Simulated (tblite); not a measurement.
C6H7FSSi.
Atom-mapped SMILES: `[CH:1]#[C:2][C@@H:3]1[CH2:4][Si@@H:5]([F:6])[CH2:7][C:8]1=[S:9]` (hydrogens: H10 on C1; H11 on C3; H12, H13 on C4; H14 on Si5; H15, H16 on C7)

Cartesian coordinates in Å at the GFN2-xTB level; atoms count from 1:
```
atom  x, y, z in Å
C1     2.2011   -0.8275    1.4912
C2     1.5288   -0.7405    0.5050
C3     0.6806   -0.6137   -0.6670
C4     0.4930    0.8753   -1.0251
Si5   -0.8790    1.4775    0.1447
F6    -2.0265    2.2542   -0.6850
C7    -1.4474   -0.2862    0.5957
C8    -0.6763   -1.1756   -0.3172
S9    -1.2383   -2.5670   -0.9247
H10    2.8129   -0.9143    2.3386
H11    1.1287   -1.1804   -1.4893
H12    0.1694    0.9543   -2.0647
H13    1.4419    1.4016   -0.9413
H14   -0.5291    2.3544    1.2444
H15   -1.1520   -0.5175    1.6216
H16   -2.5153   -0.4857    0.5209
```

Level: GFN2-xTB in tblite, geometry and Hessian alike; calculated harmonic values, unscaled, isolated species. Against measured fundamentals such values can be off by several per cent, at times by over 20. Modes of hydrogen on silicon can be 10 to 20 % off. One conformer, not necessarily the lowest.

Harmonic wavenumbers (cm⁻¹): 43.6, 54.6, 111.5, 154.7, 182.6, 219.3, 288.8, 306.1, 353.3, 417.3, 507.2, 548.2, 566.3, 630.4, 647.9, 665.3, 699.2, 735.6, 756.2, 775.3, 830.5, 854.0, 940.5, 1021.0, 1045.7, 1110.1, 1132.2, 1159.0, 1189.8, 1228.6, 1266.7, 1310.9, 1421.0, 1459.5, 2284.6, 2383.9, 2941.5, 2956.8, 2980.3, 3012.1, 3017.6, 3398.0.

A = 1454, B = 999.8, C = 703.3 MHz; mass 158.002 u (most abundant isotopes); point group C1, symmetry number 1.

Q: Zero-point energy?

A: ½Σν̃ = 23804 cm⁻¹ = 284.76 kJ/mol.

Q: Give the ideal-gas entropy at 298.15 K and 1 bar in the rigid-rotor, harmonic-oscillator model (classical rotation).

A: Translation 171.99, rotation 126.07, vibration 123.89: S = 422.0 J/(mol K).

Q: And Cp and H(298.15 K) − H(0)?

A: Cp = 163.27 J/(mol K), of which vibrations give 130.01 (their classical limit is 42 R = 349.2); H(298.15 K) − H(0) = 29.36 kJ/mol without the zero-point energy, 19.44 from vibrations.

Q: Blend soft modes into free rotors: weight 1/[1 + (100 cm⁻¹/ν̃)⁴] for the oscillator and the rest for a rotor with moment μB/(μ + B), μ = h/(8π²ν), B = 10⁻⁴⁴ kg m². What vibrational entropy results?

A: 112.77 J/(mol K) in place of 123.89, which changes −T·S at 298.15 K by +3.31 kJ/mol.

Q: How do the functions run with temperature in this model?

A: 
```csv
T (K),S (J/(mol K)),Cp (J/(mol K)),H − H(0) (kJ/mol),G − H(0) (kJ/mol),ln q(vib)
50,253.4,55.2,2.14,-10.53,0.63
100,298.7,77.6,5.47,-24.40,1.87
373.15,461.7,191.4,42.68,-129.60,9.03
500,523.2,228.6,69.45,-192.14,12.30
750,625.7,275.9,133.05,-336.22,18.38
1000,709.4,305.3,205.95,-503.42,23.86
```

q(vib) and H(0) count from the zero-point level.

Q: What must be added to the electronic energy to get the Gibbs energy at 298.15 K and 1 bar?

A: ZPE + [H(298.15 K) − H(0)] − T·S = 284.76 + 29.36 − 125.80 = 188.32 kJ/mol.

Q: Which modes carry the vibrational entropy at 298.15 K?

A: 43.6 cm⁻¹: 21.29; 54.6 cm⁻¹: 19.43; 111.5 cm⁻¹: 13.57; 154.7 cm⁻¹: 10.94; 182.6 cm⁻¹: 9.63; 219.3 cm⁻¹: 8.22 J/(mol K); the other 36 give 40.81 together.

Hindered rotation and anharmonicity are outside this model. Other conformers, if any are populated, would add a mixing term that is left out. The structure is chiral; the term R ln 2 for an equal mix with its mirror image is left out.

Hardware: Arm Neoverse N1, one thread, shared host with 64 logical CPUs at a one-minute load of 60. Cost: 1.2 s. The figure is for the frequency step alone.
